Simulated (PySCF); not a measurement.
Geometries of 3 isomers of CH7GeNOSi, from PySCF, PBE0-D3(BJ)/def2-SVP geometry optimisation, gas phase. One conformer each, no zero-point energy, no frequencies.

Problem. Which is lowest in electronic energy at this level?
A.
```xyz
12
angstrom
O     -0.971    1.489    0.846
C     -1.769    0.696    0.403
N     -1.449   -0.448   -0.264
Si     0.215   -1.001   -0.599
Ge     1.811    0.508    0.307
H     -2.870    0.849    0.512
H     -2.243   -1.000   -0.573
H      0.355   -1.140   -2.082
H      0.354   -2.372   -0.016
H      1.699    0.576    1.835
H      1.708    1.897   -0.332
H      3.199   -0.083   -0.046
```
B.
```xyz
12
angstrom
O      0.564    1.544    1.564
C     -0.348    1.113    0.893
N     -0.217    0.043    0.051
Si    -1.527   -0.604   -0.938
Ge     1.536   -0.661    0.078
H     -1.367    1.567    0.918
H     -1.792   -2.029   -0.584
H     -1.176   -0.528   -2.385
H     -2.734    0.227   -0.658
H      2.520    0.398   -0.425
H      1.863   -1.167    1.485
H      1.440   -1.834   -0.918
```
C.
```xyz
12
angstrom
O      2.494    0.075    1.214
C      2.492    0.004    0.012
Ge     0.738    0.013   -0.954
N     -0.399    0.071    0.471
Si    -2.125   -0.035    0.537
H      3.462   -0.066   -0.551
H      0.630    1.255   -1.863
H      0.578   -1.259   -1.812
H      0.138    0.103    1.339
H     -2.723    1.072    1.347
H     -2.622    0.062   -0.870
H     -2.623   -1.323    1.121
```

Solution. A. That is `O=CN[SiH2][GeH3]`, 4.0 kcal/mol below the next.

```
                SMILES              atoms numbered as above       E (Eh)  relative (kcal/mol)  relative (kJ/mol)  dipole (D)
      O=CN[SiH2][GeH3]   [O:1]=[CH:2][NH:3][SiH2:4][GeH3:5]  -2537.77021                  0.0                0.0        3.21
  O=C[N]([SiH3])[GeH3]  [O:1]=[CH:2][N:3]([SiH3:4])[GeH3:5]  -2537.76391                  4.0               16.5        2.54
O=[CH][GeH2][NH][SiH3]   [O:1]=[CH:2][GeH2:3][NH:4][SiH3:5]  -2537.72970                 25.4              106.3        1.84
```

As drawn, the lowest has a C(=O)–N unit, which the highest lacks.

Cost: 3 timed runs behind this (PBE0-D3(BJ)/def2-SVP geometry optimisation; inputs of 12 atoms) took 61 s to 2.8 min of wall time each, on one thread of Arm Neoverse N1 or Arm Neoverse V2. The hosts were shared with other jobs.
